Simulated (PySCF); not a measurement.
Cost against size for one kind of job: TDDFT CAM-B3LYP/def2-SVPD, vertical, gas phase, core orbitals frozen in the response (PySCF 2.14.0, density-fitted response routines); work: 8 singlets by full TDDFT, 3 Tamm–Dancoff triplets, polarisability. Hardware: one thread, Arm Neoverse N1 (aarch64), on a shared host. The host was shared with other jobs, so the times are rough. Peak memory is the resident size of the whole Python process, interpreter and libraries included.

| species (SMILES) | atoms | electrons | basis functions | SCF cycles | wall time | peak memory |
| --- | --- | --- | --- | --- | --- | --- |
| C[C@H](Cl)[Ge]([F])([F])[F] | 11 | 92 | 206 | 12 | ? | ? |
| BC1=CO[Si@@H]1C#CC | 15 | 64 | 223 | 14 | 91 s | 1.0 GiB |
| C=C[C@@H]1[SiH2]N[Si@@H]1C#N | 16 | 74 | 232 | 14 | 1.9 min | 1.0 GiB |
| c1ncn2c1C[SiH2][SiH2]2 | 16 | 74 | 232 | 13 | 1.8 min | 1.0 GiB |
| C=C[C@@H]1[SiH2]N[Si@H]1C#N | 16 | 74 | 232 | 13 | 1.9 min | 1.0 GiB |
| C=N[C@H]1[SiH2][C@@H](C#N)[SiH2]1 | 16 | 74 | 232 | 13 | 1.8 min | 1.0 GiB |
| CCC[C@@H](F)[SiH2]O | 18 | 66 | 238 | 12 | ? | ? |
| C#C[Si@]1(F)C=C(CF)[SiH2]1 | 15 | 82 | 242 | 14 | ? | ? |
| CC(=O)[SiH2]N([SiH3])[SiH3] | 18 | 80 | 243 | 14 | 2.0 min | 1.2 GiB |

Task: Estimate the withheld figures.

Result: `C[C@H](Cl)[Ge]([F])([F])[F]`: 95 s, 0.93 GiB; `CCC[C@@H](F)[SiH2]O`: 1.9 min, 1.0 GiB; `C#C[Si@]1(F)C=C(CF)[SiH2]1`: 2.2 min, 1.1 GiB.
